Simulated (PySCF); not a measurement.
**Unknown compound**

Molecular formula: C6H8O3. Simulated spectra:

$^{1}$H NMR (300 MHz, computed): δ 8.57 (s, 1H), 8.11 (s, 1H), 4.03 (m, 2H), 2.35 (m, 2H), 1.81 (m, 2H).

$^{13}$C{$^{1}$H} NMR (computed): δ 162.3 (CH), 145.7 (CH), 138.5 (C), 67.1 (CH2), 27.9 (CH2), 24.8 (CH2).

PySCF 2.14 calculation with geometry: GFN2-xTB and PBE0/pcSseg-1 with gauge-including orbitals; non-relativistic Hamiltonian, single conformer, one averaged value for each set of equivalent atoms, no solvent model.

Referencing at the same level of theory: TMS for $^{1}$H, $^{13}$C.

Choose the structure that fits.
A. O=CO[C@@H]1CC[C@H]2O[C@@H]12
B. C=CO/C=C\C(=O)OC
C. O=COC1=COCCC1
D. C=CO/C=C(\C)OC=O
E. C=C[C@@H]1OC[C@@H]1C(=O)O
F. C[C@@H]1OCC=C1C(=O)O

Results:

C. 

1. Rings plus π bonds: 3 (1 ring in the answer).
2. 6 carbon signals for 6 carbons: no two carbons are equivalent.
3. Carbon types of the structure: 1 × C, 2 × CH, 3 × CH2, which accounts for all hydrogens.
4. δC 162.3: ester carbonyl carbon; lone-pair donation from the attached heteroatom keeps it upfield of a ketone carbonyl.
5. δC 145.7, 138.5: alkene carbon bearing oxygen; an sp2 carbon further deshielded by the attached heteroatom.
6. δC 67.1: sp3 CH2 bonded to O; the inductive effect lowers its shielding.
7. δC 27.9: allylic sp3 CH2; aliphatic region, no heteroatom directly attached.
8. δH 8.57: hydrogen on an alkene carbon bearing oxygen.

The others: C=CO/C=C\C(=O)OC would give 6 signals for carbon-bound and other non-exchanging H, not 5; C=C[C@@H]1OC[C@@H]1C(=O)O would give 7 signals for carbon-bound and other non-exchanging H, not 5; C[C@@H]1OCC=C1C(=O)O has carbons computed at 166.9, 153.3, 143.9, 86.9, 80.0, 23.8, with a different DEPT pattern; O=CO[C@@H]1CC[C@H]2O[C@@H]12 would give 8 signals for carbon-bound and other non-exchanging H, not 5; C=CO/C=C(\C)OC=O would give 6 signals for carbon-bound and other non-exchanging H, not 5.

Shifts are as computed. Against solution values, carbons near 30 ppm lie about +3 ppm off and those near 130 ppm about +5 ppm. Of 1211 compounds with measured shifts, 218 miss one by over three times the rms of a fit or turn the order of signals round; such compounds aren't used in these exercises. Multiplicities follow the n + 1 count of equivalent neighbours, as no J values were calculated; m marks all less simple cases, F and P coupling included.

Timing: 6 timed runs behind this (PBE0/pcSseg-1 NMR shielding; inputs of 17 atoms) needed 15 to 93 s of wall time each (median 39 s), on one thread of Arm Neoverse N1 or Intel Xeon at 2.5 GHz (where recorded). Some hosts were shared, so the times are rough.
